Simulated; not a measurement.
A set of 12 reactions (redistribution), with CCSD(T)/CBS values in kJ/mol:

| reaction | ΔE |
| --- | --- |
| `[OH][SnH]([Cl])[Cl]` + `[CH3][In]([Cl])[Br]` → `[OH][SnH]([Cl])[Br]` + `[CH3][In]([Cl])[Cl]` | 4.3 |
| `OBNCS` + `OBCl` → `BNCS` + `OB(O)Cl` | -12.8 |
| `[CH3][Cd][F]` + `Br[Si]Br` → `[F][Cd][Br]` + `C[Si]Br` | -9.4 |
| `O=CB[SiH3]` + `B[SiH2][SiH2]Cl` → `O=CBCl` + `B[SiH2][SiH2][SiH3]` | -30.9 |
| `CO[SiH2]S[SiH2]F` + `[SnH4]` → `F[SiH2]S[SiH3]` + `C[O][SnH3]` | 79.9 |
| `B[SiH](F)S` + `C[O][Sn][CH3]` → `B[SiH](F)OC` + `[CH3][Sn][SH]` | -77.8 |
| `CNBCN` + `[SiH3]O[SiH3]` → `CNB[SiH3]` + `NCO[SiH3]` | 160.7 |
| `N[Si](F)(Cl)Br` + `O[SiH2][SiH](O)F` → `N[SiH](F)Br` + `O[Si@H](Cl)[Si@@H](O)F` | -11.9 |
| `FB1NCO1` + `C[SiH2][SnH2][F]` → `B1NCO1` + `FC[SiH2][SnH2][F]` | 254.5 |
| `O[SiH](Cl)[S][GeH2][Cl]` + `O[SiH2]O` → `[Cl][GeH3]` + `O[SiH](O)S[SiH](O)Cl` | -19.6 |
| `C=[CH][GaH2]` + `CN[SiH2][AlH2]` → `CN[SiH2][GaH2]` + `C=[CH][AlH2]` | -29.9 |
| `[CH3][AlH][O][SiH2][GaH2]` + `CB(O)CO` → `C[B]([GaH2])CO` + `[CH3][AlH][O][SiH2]O` | 20.9 |

Isolated molecules relaxed with PBE0-D4/def2-TZVP; ΔE leaves out vibrations. CCSD(T)/CBS is the MP2 limit (def2-TZVPP, def2-QZVPP) plus CCSD(T) − MP2 in def2-TZVPP, frozen cores. This one scheme is used for every species. Functionals use def2-TZVPP. B3LYP here is the variant with VWN-RPA as its local correlation; programs differ in this. Elements past krypton have def2 core potentials. For Br, Cd, Ga, Ge, In, Sn outer-core shells are correlated without core-valence functions, which leaves a few kJ/mol of doubt a bond. Scalar relativity is left out up to krypton. One conformer a species, not always the lowest. Close contacts that the SMILES don't draw, and that count in the energies: Cl···B 2.28 Å in `B[SiH2][SiH2]Cl`; S···B 2.08 Å in `B[SiH](F)S`; O···Ga 2.33 Å in `C[B]([GaH2])CO`.

Task: Give the mean, mean absolute and largest difference (level minus CCSD(T)/CBS, kJ/mol) for: PBE-D4, PBE0-D4, B3LYP-D4, ωB97X-V, ωB97M-V, B2PLYP, r2SCAN, B3LYP, CCSD/def2-TZVPP, MP2/def2-QZVPP, SCS-MP2/def2-QZVPP, HF/CBS(def2), MP2/CBS(def2), CCSD/CBS(def2). (An estimate is asked.)

Result: the program gave:
| level | mean | mean absolute | largest |
| --- | --- | --- | --- |
| PBE-D4 | 4.4 | 12.4 | 41.2 |
| PBE0-D4 | 2.4 | 6.5 | 19.3 |
| B3LYP-D4 | 0.8 | 4.6 | 12.2 |
| ωB97X-V | -0.8 | 3.7 | -9.2 |
| ωB97M-V | 1.4 | 4.0 | 10.5 |
| B2PLYP | 0.7 | 2.9 | 9.5 |
| r2SCAN | 2.8 | 6.3 | 20.9 |
| B3LYP | -0.6 | 4.8 | 14.8 |
| CCSD/def2-TZVPP | -1.0 | 4.1 | -14.0 |
| MP2/def2-QZVPP | 3.7 | 5.0 | 15.2 |
| SCS-MP2/def2-QZVPP | 0.5 | 3.3 | 9.8 |
| HF/CBS(def2) | -11.3 | 18.4 | -79.5 |
| MP2/CBS(def2) | 3.5 | 4.9 | 13.2 |
| CCSD/CBS(def2) | -1.9 | 3.3 | -13.1 |

The largest T1 diagnostic in the set is 0.021, for `O=CB[SiH3]` (customary mark 0.02).

CCSD(T)/CBS is a level of theory with its own doubt, and the functionals carry their triple-zeta basis error, so these figures describe this set and don't rank the functionals.

Wall times of runs on species here (3 to 14 atoms): PBE-D4/def2-TZVPP single point (48 runs), 0.71 to 14 s each on 2 to 4 threads, plus one NVIDIA H100 GPU for 5 of the runs; B3LYP-D4/def2-TZVPP single point (48 runs), 0.8 to 18 s each on 2 to 4 threads, plus one NVIDIA H100 GPU for 5 of the runs; B97M-V/def2-TZVPP single point (40 runs), 2.1 to 31 s each on 2 to 4 threads, plus one NVIDIA H100 GPU for 3 of the runs; CCSD(T)/def2-QZVPP single point (6 runs), 3.9 s to 4.8 min each on 2 threads, plus one NVIDIA H100 GPU for 5 of the runs; PBE0-D4/def2-TZVP relaxation (48 runs), 2.6 s to 2.5 min each on 2 to 4 threads, plus one NVIDIA H100 GPU for 8 of the runs; PBE0-D4/def2-TZVP vibrational analysis (38 runs), 14 s to 8.5 min each on 2 to 4 threads, plus one NVIDIA H100 GPU for 4 of the runs. They ran on various AMD EPYC, Arm Neoverse and Intel Xeon processors (where recorded). Some hosts and some GPUs were shared, so the times are rough. The program was a development build.
